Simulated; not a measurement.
A set of 12 reactions (ligand exchange), with CCSD(T)/CBS values in kJ/mol:

```json
{"reaction": "`C[SiH2]O[SiH3]` + CH₃OH → `CO[SiH2]O[SiH3]` + CH₄", "ΔE": "-113.9"}
{"reaction": "`[Cl][Sn][Br]` + CH₃OH → `C[O][Sn][Cl]` + HBr", "ΔE": "68.3"}
{"reaction": "`[NH2][Sc]([OH])[OH]` + NH₃ → `[NH2][Sc]([NH2])[OH]` + H₂O", "ΔE": "74.8"}
{"reaction": "`CCBB[SiH3]` + `[OH][Sn][Cl]` → `[SiH3][O][Sn][Cl]` + `BBCC`", "ΔE": "-116.9"}
{"reaction": "`FB([SiH3])Br` + `C=CCO` → `C=CCO[SiH3]` + `FBBr`", "ΔE": "-101.3"}
{"reaction": "`C[CH]([AlH2])[AlH][SiH3]` + `O[SiH3]` → `[SiH3][O][AlH][SiH3]` + `C[CH2][AlH2]`", "ΔE": "-149.1"}
{"reaction": "`NB(O)Cl` + `NCF` → `NB(O)NCF` + HCl", "ΔE": "14.5"}
{"reaction": "`C=[CH][GeH3]` + H₂S → `[SH][GeH3]` + `C=C`", "ΔE": "-54.0"}
{"reaction": "`FC([SiH3])[SiH2]Cl` + H₂S → `FC([SiH3])[SiH2]S` + HCl", "ΔE": "34.7"}
{"reaction": "`C[O][AlH][Br]` + H–F → `[F][AlH][Br]` + CH₃OH", "ΔE": "-42.6"}
{"reaction": "`C[SiH2][Al]([F])[F]` + HCl → `[F][Al]([F])[Cl]` + `C[SiH3]`", "ΔE": "-144.0"}
{"reaction": "`[NH2][Ti]([NH2])([Cl])[Cl]` + HCl → `[NH2][Ti]([Cl])([Cl])[Cl]` + NH₃", "ΔE": "-74.6"}
```

Isolated molecules relaxed with PBE0-D4/def2-TZVP; ΔE leaves out vibrations. CCSD(T)/CBS adds triple-zeta CCSD(T) − MP2 to the extrapolated MP2 energy (def2 sets, frozen cores). This one scheme is used for every species. Functionals use def2-TZVPP. B3LYP here is the variant with VWN-RPA as its local correlation; programs differ in this. Elements past krypton have def2 core potentials. For Br, Ge, Sc, Sn, Ti outer-core shells are correlated without core-valence functions, which leaves a few kJ/mol of doubt a bond. Scalar relativity is left out up to krypton. One conformer a species, not always the lowest.

Give the mean, mean absolute and largest difference (level minus CCSD(T)/CBS, kJ/mol) for: PBE-D4, PBE0-D4, B3LYP-D4, B2PLYP, r2SCAN, B3LYP, HF/def2-TZVPP, MP2/def2-TZVPP, SCS-MP2/def2-TZVPP, CCSD/def2-TZVPP, MP2/def2-QZVPP, SCS-MP2/def2-QZVPP, HF/CBS(def2), MP2/CBS(def2). (An estimate is asked.)

Computed: 
| level | mean | mean absolute | largest |
| --- | --- | --- | --- |
| PBE-D4 | 7.4 | 9.5 | 27.4 |
| PBE0-D4 | 5.2 | 7.2 | 16.4 |
| B3LYP-D4 | -0.7 | 2.4 | -6.4 |
| B2PLYP | -2.2 | 4.1 | -10.1 |
| r2SCAN | 1.0 | 4.0 | 10.7 |
| B3LYP | -0.4 | 4.5 | -12.9 |
| HF/def2-TZVPP | -7.5 | 14.7 | -31.0 |
| MP2/def2-TZVPP | -2.7 | 4.1 | -8.8 |
| SCS-MP2/def2-TZVPP | -3.8 | 4.9 | -13.3 |
| CCSD/def2-TZVPP | -0.9 | 2.4 | -6.3 |
| MP2/def2-QZVPP | -2.9 | 4.1 | -9.7 |
| SCS-MP2/def2-QZVPP | -4.0 | 5.2 | -13.4 |
| HF/CBS(def2) | -8.6 | 15.5 | -32.9 |
| MP2/CBS(def2) | -2.5 | 4.1 | -10.2 |

The largest T1 diagnostic in the set is 0.025, for `[NH2][Ti]([NH2])([Cl])[Cl]` (customary mark 0.02).

CCSD(T)/CBS is a level of theory with its own doubt, and the functionals carry their triple-zeta basis error, so these figures describe this set and don't rank the functionals.

Wall-clock times of runs on species here (2 to 15 atoms): PBE-D4/def2-TZVPP single point (41 runs), 0.2 to 6.5 s each on 2 to 4 threads; PBE0-D4/def2-TZVPP single point (41 runs), 0.15 to 7.5 s each on 2 to 4 threads; CCSD(T)/def2-QZVPP single point (13 runs), 0.75 to 87 s each on 2 to 4 threads, plus one NVIDIA H100 GPU for 3 of the runs; MP2/def2-QZVPP single point (27 runs), 2.8 to 55 s each on 2 to 4 threads; CCSD(T)/def2-TZVPP single point (41 runs), 0.25 s to 23 min each on 2 to 4 threads, plus one NVIDIA H100 GPU for one of the runs; PBE0-D4/def2-TZVP vibrational analysis (35 runs), 0.8 s to 6.1 min each on 2 to 4 threads. They ran on various AMD EPYC, Arm Neoverse and Intel Xeon processors (where recorded). Some hosts and some GPUs were shared with other jobs. The program was a development build.
